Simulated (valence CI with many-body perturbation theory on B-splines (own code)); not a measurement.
# Cn⁹⁷⁺: electric-dipole lines

Level of theory: configuration interaction combined with many-body perturbation theory (CI+MBPT): five valence electrons over a frozen Dirac-Fock core [Ne], radial functions for each j: 11 s, 11 p, 10 d, 8 f, 5 g, 2 h, with the one-electron correlation potential Σ1 (screened to all orders), the two-electron term Σ2, the three-electron term Σ3, Breit, model QED; selected single and double excitations, second order for the rest, scaled by the run's own slope (own B-spline code, finite nucleus).

No measured spectrum was set against this ion. As an estimate, large intervals hold to a few tenths of a per cent, small ones and those within an open d or f shell to about a per cent. Among the levels kept, up to 4000 cm⁻¹ of a level comes from second order outside the variational space, and about a tenth of that is noise between levels of different J, which matters for small intervals. The start configuration was taken from a lighter ion of the sequence.

Lines 151 to 200 of 563 in falling wavelength, among levels below 554.39 Ry, chosen from the strongest by gf and those to the six lowest levels. Wavelengths and rates use the calculated energies. Electric multipoles are in the length gauge, E1 and E2 with the static RPA response of the core. Weak lines are less certain than strong ones. Lines between different terms over intervals too small for the method are left out, as are lines whose strength nearly cancels. The highest levels of a list are the least certain.

Levels are named by their leading jj configuration (3d3/2^4 stands for four electrons in 3d with j = 3/2), which in mixed levels can hold well under half, so a name can repeat and another be missing. Letters in brackets count levels of one name in rising energy.

```
λ vac (nm)                               Upper                               Lower   A (s⁻¹)  log gf  Branch %
     1.252          (3s^2 3p1/2 3d5/2^2) J=3/2  (3s^2 3p1/2 3p3/2 3d5/2) J=3/2 [a]  4.31e+12   -0.39      57.0
     1.252          (3s 3p1/2^2 3d5/2^2) J=5/2      (3s 3p1/2^2 3p3/2 3d5/2) J=5/2  3.91e+12   -0.26      56.4
     1.250  (3s^2 3p1/2 3d3/2 3d5/2) J=5/2 [b]  (3s^2 3p1/2 3p3/2 3d3/2) J=3/2 [a]  5.58e+11   -1.10       3.2
     1.249  (3s^2 3p3/2 3d3/2 3d5/2) J=3/2 [c]      (3s^2 3p3/2^2 3d3/2) J=3/2 [a]  1.35e+12   -0.90       0.4
     1.249          (3s 3p1/2^2 3d5/2^2) J=3/2  (3s 3p1/2^2 3p3/2 3d5/2) J=3/2 [a]  2.59e+12   -0.62      35.7
     1.249  (3s^2 3p1/2 3p3/2 3d5/2) J=3/2 [b]          (3s^2 3p1/2 3p3/2^2) J=5/2  4.22e+11   -1.40      10.8
     1.248  (3s 3p1/2^2 3p3/2 3d5/2) J=7/2 [b]          (3s 3p1/2^2 3p3/2^2) J=5/2  1.47e+12   -0.56       3.0
     1.247          (3s^2 3p1/2 3d5/2^2) J=7/2  (3s^2 3p1/2 3p3/2 3d5/2) J=7/2 [a]  1.88e+12   -0.46      26.2
     1.247  (3s^2 3p3/2 3d3/2 3d5/2) J=5/2 [c]          (3s^2 3p3/2^2 3d3/2) J=5/2  1.30e+12   -0.74       0.5
     1.247  (3s 3p1/2 3p3/2^2 3d5/2) J=5/2 [c]        (3s 3p1/2 3p3/2^3) J=3/2 [a]  2.54e+12   -0.45       2.9
     1.245          (3s 3p1/2^2 3d5/2^2) J=9/2      (3s 3p1/2^2 3p3/2 3d5/2) J=9/2  1.71e+12   -0.40      27.3
     1.243  (3s^2 3p3/2 3d3/2 3d5/2) J=9/2 [b]          (3s^2 3p3/2^2 3d3/2) J=7/2  5.46e+12    0.10       2.4
     1.234  (3s 3p1/2^2 3d3/2 3d5/2) J=5/2 [b]  (3s 3p1/2^2 3p3/2 3d3/2) J=5/2 [a]  8.03e+11   -0.96      22.3
     1.229  (3s^2 3p1/2 3p3/2 3d5/2) J=3/2 [b]          (3s^2 3p1/2 3p3/2^2) J=3/2  2.92e+09   -3.58       0.1
     1.225      (3s^2 3p1/2 3p3/2 3d5/2) J=1/2          (3s^2 3p1/2 3p3/2^2) J=3/2  3.99e+11   -1.75       8.4
    0.9250          (3s^2 3p1/2^2 4p3/2) J=3/2             (3s^2 3p1/2^2 4s) J=1/2  3.20e+13    0.22      31.6
    0.9128          (3s^2 3p1/2^2 4d3/2) J=3/2          (3s^2 3p1/2^2 4p1/2) J=1/2  3.06e+13    0.18      18.9
    0.6164          (3s^2 3p1/2 3p3/2^2) J=5/2          (3s^2 3p1/2^2 3d5/2) J=5/2  2.95e+09   -4.00       2.1
    0.4807          (3s^2 3p1/2 3p3/2^2) J=5/2          (3s^2 3p1/2^2 3d3/2) J=3/2  7.22e+10   -2.82      50.8
    0.4518      (3s 3p1/2^2 3p3/2 3d3/2) J=7/2          (3s^2 3p1/2^2 3d5/2) J=5/2  2.51e+11   -2.21      62.6
    0.4478  (3s 3p1/2^2 3p3/2 3d3/2) J=3/2 [b]          (3s^2 3p1/2^2 3d5/2) J=5/2  2.73e+10   -3.48       0.1
    0.4475          (3s^2 3p1/2 3d3/2^2) J=5/2          (3s^2 3p1/2^2 3d5/2) J=5/2  2.79e+10   -3.30       0.2
    0.4400  (3s 3p1/2^2 3p3/2 3d3/2) J=5/2 [b]          (3s^2 3p1/2^2 3d5/2) J=5/2  1.37e+10   -3.62       0.0
    0.4276          (3s^2 3p1/2 3d3/2^2) J=3/2          (3s^2 3p1/2^2 3d5/2) J=5/2  2.65e+10   -3.54       0.0
    0.3845  (3s 3p1/2 3p3/2^2 3d5/2) J=7/2 [a]  (3s^2 3p1/2 3p3/2 3d5/2) J=5/2 [b]  1.06e+13   -0.73      27.7
    0.3815  (3s 3p1/2 3p3/2^2 3d3/2) J=5/2 [b]  (3s^2 3p1/2 3p3/2 3d3/2) J=3/2 [c]  1.28e+13   -0.78       8.3
    0.3811  (3s 3p1/2 3p3/2^2 3d5/2) J=9/2 [b]  (3s^2 3p1/2 3p3/2 3d5/2) J=7/2 [b]  1.27e+13   -0.56      39.9
    0.3800        (3s 3p1/2 3p3/2^3) J=3/2 [a]          (3s^2 3p1/2 3p3/2^2) J=1/2  1.98e+12   -1.77       3.5
    0.3793  (3s 3p1/2 3p3/2^2 3d3/2) J=1/2 [a]  (3s^2 3p1/2 3p3/2 3d3/2) J=1/2 [a]  1.87e+13   -1.09      43.4
    0.3790  (3s 3p1/2 3p3/2^2 3d5/2) J=9/2 [a]  (3s^2 3p1/2 3p3/2 3d5/2) J=7/2 [a]  3.12e+13   -0.17      95.2
    0.3789  (3s 3p1/2 3p3/2^2 3d3/2) J=5/2 [c]  (3s^2 3p1/2 3p3/2 3d3/2) J=3/2 [c]  8.42e+12   -0.96       3.7
    0.3788  (3s 3p1/2 3p3/2^2 3d3/2) J=5/2 [a]  (3s^2 3p1/2 3p3/2 3d3/2) J=3/2 [b]  1.05e+13   -0.87      28.8
    0.3788  (3s 3p1/2 3p3/2^2 3d5/2) J=1/2 [b]  (3s^2 3p1/2 3p3/2 3d5/2) J=3/2 [b]  2.29e+13   -1.01      50.0
    0.3782  (3s 3p1/2 3p3/2^2 3d5/2) J=7/2 [a]  (3s^2 3p1/2 3p3/2 3d5/2) J=7/2 [a]  2.26e+13   -0.41      59.0
    0.3782  (3s 3p1/2 3p3/2^2 3d3/2) J=1/2 [a]          (3s 3p1/2^2 3p3/2^2) J=1/2  1.94e+13   -1.08      45.1
    0.3781  (3s 3p1/2 3p3/2^2 3d3/2) J=3/2 [a]  (3s^2 3p1/2 3p3/2 3d3/2) J=3/2 [a]  1.50e+13   -0.89      52.4
    0.3777  (3s 3p1/2 3p3/2^2 3d3/2) J=3/2 [e]  (3s^2 3p1/2 3p3/2 3d3/2) J=1/2 [b]  2.32e+13   -0.70       8.6
    0.3776       (3p1/2^2 3p3/2^2 3d3/2) J=7/2  (3s 3p1/2^2 3p3/2 3d3/2) J=5/2 [b]  9.99e+12   -0.77       8.8
    0.3774  (3s 3p1/2 3p3/2^2 3d3/2) J=5/2 [a]  (3s^2 3p1/2 3p3/2 3d3/2) J=5/2 [a]  8.65e+12   -0.96      23.7
    0.3769  (3s 3p1/2 3p3/2^2 3d5/2) J=7/2 [b]  (3s^2 3p1/2 3p3/2 3d5/2) J=7/2 [b]  4.66e+12   -1.10       9.9
    0.3767        (3s 3p1/2 3p3/2^3) J=3/2 [a]          (3s^2 3p1/2 3p3/2^2) J=5/2  1.13e+12   -2.02       2.0
    0.3766     (3s 3p1/2 3p3/2^2 3d5/2) J=11/2      (3s^2 3p1/2 3p3/2 3d5/2) J=9/2  2.53e+13   -0.19      99.2
    0.3766  (3s 3p1/2^2 3p3/2 3d3/2) J=5/2 [a]          (3s^2 3p1/2^2 3d3/2) J=3/2  5.84e+11   -2.13      80.9
    0.3765  (3s 3p1/2 3p3/2^2 3d5/2) J=1/2 [a]  (3s^2 3p1/2 3p3/2 3d5/2) J=3/2 [a]  3.28e+13   -0.86      78.8
    0.3763  (3s 3p1/2^2 3p3/2 3d3/2) J=3/2 [a]          (3s^2 3p1/2^2 3d3/2) J=3/2  3.86e+12   -1.48      96.2
    0.3762  (3s 3p1/2 3p3/2^2 3d5/2) J=9/2 [b]      (3s^2 3p1/2 3p3/2 3d5/2) J=9/2  1.88e+13   -0.40      59.2
    0.3761      (3s 3p1/2^2 3p3/2 3d5/2) J=5/2          (3s^2 3p1/2^2 3d5/2) J=5/2  1.34e+13   -0.77      84.5
    0.3760  (3s 3p1/2 3p3/2^2 3d5/2) J=7/2 [b]  (3s^2 3p1/2 3p3/2 3d5/2) J=5/2 [b]  1.23e+13   -0.68      26.0
    0.3760  (3s 3p1/2 3p3/2^2 3d3/2) J=5/2 [a]  (3s^2 3p1/2 3p3/2 3d3/2) J=3/2 [a]  1.63e+13   -0.68      44.5
    0.3758          (3s 3p1/2^2 3p3/2^2) J=5/2          (3s^2 3p1/2^2 3p3/2) J=3/2  1.82e+13   -0.64      99.6
```

Run time: a run of the calculation behind this needed 2.8 min on one thread of Arm Neoverse V1. The host was shared, so the time is rough.
